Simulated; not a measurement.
Initial-state core-level shifts of the polonium ion Po+ when its valence configuration changes from [Hg] 6p3. Calculated with a radial shooting solver on a logarithmic mesh with Libxc functionals: scalar-relativistic Kohn-Sham, PBE, spin-unpolarised, spherical densities, point nucleus. Shifts are changes of the shell-averaged eigenvalues in eV (positive: less bound).

valence,1s,3d,4s,5p
[Xe] 4f13.5 5d10 6s2 6p3.5,-11.102,-12.970,-11.259,-4.684
[Xe] 4f12.5 5d10 6s2 6p4.5,-33.874,-39.596,-34.167,-14.121
[Xe] 4f14 5d10 6s1 6p4,-1.813,-1.793,-1.799,-1.752
[Xe] 4f13 5d10 6s1 6p5,-24.148,-27.906,-24.390,-11.073
[Xe] 4f13 5d10 6s2 6p4,-22.394,-26.169,-22.650,-9.392
[Xe] 4f13.5 5d10 6s1 6p4.5,-12.884,-14.733,-13.028,-6.400
[Xe] 4f13.5 5d9 6s1 6p5.5,-19.685,-21.667,-19.758,-12.056
[Xe] 4f14 5d9.5 6s2 6p3.5,-3.371,-3.434,-3.348,-2.870
[Xe] 4f14 5d10 6s1.5 6p3.5,-0.915,-0.904,-0.908,-0.885

Timing: 10 timed runs behind this needed 0.17 to 0.19 s of wall time each (median 0.18 s), on one thread (processor not recorded).
